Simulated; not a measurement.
Bk+, 96 electrons, occupied as [Rn] 5f9 7s1.

Method: Dirac Kohn-Sham, PBEsol, spin-unpolarised, spherical densities, point nucleus; open shells are shared between the two j in proportion to 2j + 1; computed with a radial shooting solver on a logarithmic mesh with Libxc functionals.

Energy parts (hartree):
part                       energy
total                 -32221.2041
kinetic                40859.4691
electron-nucleus      -84461.4026
Hartree                11902.0705
exchange-correlation    -521.3411

Orbitals (lengths in bohr, moments of r in powers of bohr; <r^-3> diverges for s and p1/2; r(max) is where P^2 peaks):
orbital     occ.  eigenvalue (hartree)  <r^-3>    r(max)   <1/r>  small-component weight
1s1/2          2             -4849.991       -  0.007335   136.1                1.45e-01
2s1/2          2             -924.5688       -   0.04464   34.80                3.45e-02
2p1/2          2             -892.6675       -   0.03137   34.63                3.46e-02
2p3/2          4             -708.9210   42890   0.04099   24.23                2.86e-02
3s1/2          2             -237.4178       -    0.1264   12.56                1.19e-02
3p1/2          2             -222.9870       -    0.1167   12.43                1.19e-02
3p3/2          4             -180.0562   10890    0.1357   9.675                1.01e-02
3d3/2          4             -157.8304    1949    0.1038   9.580                9.98e-03
3d5/2          6             -149.4053    1451    0.1088   9.058                9.55e-03
4s1/2          2             -62.45997       -    0.2807   5.385                4.42e-03
4p1/2          2             -55.87376       -    0.2762   5.265                4.31e-03
4p3/2          4             -44.38019    2959    0.3124   4.317                3.62e-03
4d3/2          4             -34.09254   502.9    0.2993   4.143                3.41e-03
4d5/2          6             -32.02266   363.7    0.3095   3.959                3.25e-03
4f5/2          6             -18.46737   92.79    0.2598   3.712                2.91e-03
4f7/2          8             -17.90417   86.21    0.2642   3.643                2.84e-03
5s1/2          2             -14.33894       -    0.5748   2.427                1.50e-03
5p1/2          2             -11.68338       -    0.5885   2.312                1.39e-03
5p3/2          4              -8.78619   741.6    0.6617   1.952                1.14e-03
5d3/2          4              -4.93320   106.7    0.7052   1.732                9.32e-04
5d5/2          6              -4.50292   75.76    0.7286   1.659                8.76e-04
5f5/2    3.85714              -0.39743   9.386    0.8900   1.113                4.29e-04
5f7/2    5.14286              -0.34379   8.360    0.9090   1.075                4.04e-04
6s1/2          2              -2.23389       -     1.213   1.009                3.59e-04
6p1/2          2              -1.45958       -     1.320  0.8904                2.84e-04
6p3/2          4              -1.01256   106.1     1.534  0.7325                2.01e-04
7s1/2          1              -0.34026       -     3.145  0.3474                4.56e-05

The highest occupied level is 7s1/2 at -9.259 eV. For comparison, the ionisation energy in NIST's Atomic Spectra Database is 11.9 eV (semi-empirical). In exact Kohn-Sham theory the highest level is minus the ionisation energy, but local and semilocal functionals leave it too shallow, through self-interaction and a potential that decays too fast; potentials with the right tail come closer.

Beside tabulated values, note that spin-unpolarised runs miss the spin-polarisation part of the exchange energy of open shells.

The calculation behind this took 0.27 s of wall time on one thread (processor not recorded).
